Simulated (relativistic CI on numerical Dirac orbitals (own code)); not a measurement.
## Og XCV: computed level list

These numbers are calculated, not measured: Dirac-Coulomb-Breit CI, separate exchange-only KLI orbitals for each configuration, a model potential for QED, unscaled Slater integrals (own radial code, finite nucleus).

Configurations in the expansion (outside the closed core [Ne]): 3s2 3p6 3d6, 3s2 3p5 3d7, 3s2 3p4 3d8, 3s 3p6 3d7, 3p6 3d8, 3s2 3p6 3d5 4s, 3s 3p5 3d8, 3s2 3p6 3d5 4p, 3s2 3p6 3d5 4d, 3s2 3p4 3d7 4s, 3s2 3p5 3d6 4s, 3s2 3p6 3d4 4s2, 3s2 3p6 3d5 4f, 3s2 3p5 3d5 4s2, 3s2 3p6 3d5 5s, 3s 3p6 3d6 4s. Levels of other configurations are missing.

The lowest level is 3s2 3p6 3d6 3F_4, with 43 % of that term; Hund's rules for 3s2 3p6 3d6 give 5D with J = 4, of which the calculation keeps J, while another term leads.

```csv
No.,Configuration,Term,J,E (eV),%,Landé g,jj configuration (%)
1,3s2 3p6 3d6,3F,4,0.00,43,1.176,3d5/2^2 (100)
2,3s2 3p6 3d6,3P,2,17.63,34,1.183,3d5/2^2 (100)
3,3s2 3p6 3d6,3P,0,58.39,60,,3d5/2^2 (100)
4,3s2 3p6 3d6,5D,4,613.64,47,1.163,3d3/2^3 3d5/2^3 (100)
5,3s2 3p6 3d6,5D,3,615.78,49,1.260,3d3/2^3 3d5/2^3 (100)
6,3s2 3p6 3d6,3H,6,621.70,61,1.068,3d3/2^3 3d5/2^3 (100)
7,3s2 3p6 3d6,3G,5,624.53,63,1.105,3d3/2^3 3d5/2^3 (100)
8,3s2 3p6 3d6,5D,1,626.54,37,1.152,3d3/2^3 3d5/2^3 (100)
9,3s2 3p6 3d6,3F,2,642.49,46,0.995,3d3/2^3 3d5/2^3 (100)
10,3s2 3p6 3d6,3D,3,644.30,35,1.051,3d3/2^3 3d5/2^3 (100)
11,3s2 3p6 3d6,3P,0,659.88,48,,3d3/2^3 3d5/2^3 (100)
12,3s2 3p6 3d6,1G,4,670.69,52,1.030,3d3/2^3 3d5/2^3 (100)
13,3s2 3p6 3d6,3F,3,675.27,60,1.034,3d3/2^3 3d5/2^3 (100)
14,3s2 3p6 3d6,3P,1,677.46,78,1.291,3d3/2^3 3d5/2^3 (100)
15,3s2 3p6 3d6,1D,2,677.59,35,1.093,3d3/2^3 3d5/2^3 (100)
16,3s2 3p5 3d7,5G°,6,1224.63,52,1.208,3p3/2^3 3d5/2^3 (100)
17,3s2 3p6 3d6,5D,2,1239.65,66,1.376,3d3/2^2 3d5/2^4 (100)
18,3s2 3p5 3d7,3G°,5,1243.73,47,1.190,3p3/2^3 3d5/2^3 (100)
19,3s2 3p6 3d6,5D,0,1244.34,68,,3d3/2^2 3d5/2^4 (100)
20,3s2 3p6 3d6,3H,4,1244.68,42,1.088,3d3/2^2 3d5/2^4 (100)
21,3s2 3p5 3d7,3P°,0,1249.08,61,,3p3/2^3 3d5/2^3 (100)
22,3s2 3p6 3d6,3H,5,1250.27,63,1.060,3d3/2^2 3d5/2^4 (100)
23,3s2 3p5 3d7,3D°,3,1250.33,49,1.200,3p3/2^3 3d5/2^3 (100)
24,3s2 3p6 3d6,5D,3,1251.69,41,1.182,3d3/2^2 3d5/2^4 (100)
25,3s2 3p6 3d6,1I,6,1251.98,61,1.030,3d3/2^2 3d5/2^4 (100)
26,3s2 3p6 3d6,3F,3,1267.32,42,0.974,3d3/2^2 3d5/2^4 (100)
27,3s2 3p6 3d6,1G,4,1269.16,47,1.008,3d3/2^2 3d5/2^4 (100)
28,3s2 3p6 3d6,3D,1,1270.27,51,0.956,3d3/2^2 3d5/2^4 (100)
29,3s2 3p6 3d6,3F,2,1275.38,35,1.027,3d3/2^2 3d5/2^4 (100)
30,3s2 3p5 3d7,3P°,2,1277.70,34,1.227,3p3/2^3 3d5/2^3 (100)
31,3s2 3p5 3d7,3F°,4,1278.39,56,1.220,3p3/2^3 3d5/2^3 (100)
32,3s2 3p6 3d6,3F,2,1299.82,62,0.890,3d3/2^2 3d5/2^4 (100)
33,3s2 3p5 3d7,3P°,2,1299.83,34,1.187,3p3/2^3 3d5/2^3 (100)
34,3s2 3p6 3d6,3F,4,1308.00,64,1.136,3d3/2^2 3d5/2^4 (100)
35,3s2 3p5 3d7,3F°,4,1308.33,43,1.172,3p3/2^3 3d5/2^3 (100)
36,3s2 3p5 3d7,3D°,3,1313.50,50,1.187,3p3/2^3 3d5/2^3 (100)
37,3s2 3p5 3d7,3D°,3,1333.01,40,1.200,3p3/2^3 3d5/2^3 (100)
38,3s2 3p5 3d7,1P°,1,1336.78,31,1.196,3p3/2^3 3d5/2^3 (100)
39,3s2 3p6 3d6,1D,2,1339.17,67,1.030,3d3/2^2 3d5/2^4 (100)
40,3s2 3p5 3d7,3P°,1,1361.79,33,1.117,3p3/2^3 3d5/2^3 (99)
41,3s2 3p6 3d6,1S,0,1375.90,73,,3d3/2^2 3d5/2^4 (100)
42,3s2 3p5 3d7,5G°,5,1851.47,56,1.201,3p3/2^3 3d3/2^3 3d5/2^4 (100)
43,3s2 3p5 3d7,5G°,6,1855.55,37,1.148,3p3/2^3 3d3/2^3 3d5/2^4 (100)
44,3s2 3p5 3d7,5F°,4,1868.38,29,1.165,3p3/2^3 3d3/2^3 3d5/2^4 (100)
45,3s2 3p6 3d6,3P,1,1874.97,54,1.470,3d3/2 3d5/2^5 (100)
```

Energies count from the lowest computed level; ° marks odd parity. Filled j subshells are mostly left out of the jj labels.

The mean weight of the leading LS term, summed over parents, in these 45 levels is 50 %, and that of the leading jj configuration (from the same eigenvectors) 100 %, so jj coupling describes them better and the LS labels are nominal.

At this charge energies of transitions that change n are usually good to better than 1 %, and those within a shell (Δn = 0) to a few per cent.

LS names give the leading component of a level, which can be under half, so a name can repeat, a term be missing and a line seem to break the LS rules.

Cost: the run behind this took 2.7 s of wall time on one thread (processor not recorded).
